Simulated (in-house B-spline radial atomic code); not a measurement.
**Removing one electron from Cm LI (Cm50+)**

Closed shell [Kr] 4d10. Computed with an all-electron radial atomic-structure program (B-spline basis): Koopmans values of Dirac-Hartree-Fock plus a diagonal self-energy, in second order or with its direct term screened (direct RPA, with the hole-particle interaction, or full time-dependent Hartree-Fock), linearised in energy; no-pair Dirac-Coulomb Hamiltonian, finite nucleus. Shifts add to the Koopmans value (the ΔSCF shift is orbital relaxation alone); the final value takes TDHF screening with Breit and QED.

Command:
```bash
python run_mb.py task.json out
```
Settings (nuclear radius in fm, box in bohr, cutoff in hartree):
```
basis_form          2
Z                   96
core_configuration  [Kr] 4d10
rms_radius          5.81532
mass_number         247
speed_of_light      137.036
box_radius          2.534
lmax                7
intervals           56
virtual_cutoff      36864.0
```

Cost of the run: 45 s on 1 thread of Arm Neoverse V2, with other jobs on the host.

Energies in eV:

| subshell | Koopmans | ΔSCF shift | second order | direct RPA | hole-particle | TDHF | Breit + QED | final |
| --- | --- | --- | --- | --- | --- | --- | --- | --- |
| 4d5/2 | 2980.45 | -1.659 | ? | ? | ? | ? | ? | ? |
| 4d3/2 | 3049.96 | -1.840 | 0.145 | 0.262 | 0.160 | 0.165 | -2.939 | 3047.19 |

Task: What does the self-energy do to 4d5/2?

Result: It shifts the removal energy by 0.126 eV in second order, 0.281 with direct RPA, 0.177 with the hole-particle term and 0.184 with TDHF screening (quasi-particle weight 0.994); Breit and QED add -2.021 eV. The final value is 2978.62 eV, against 2976 ± 4 eV (NIST, tabulated theory).
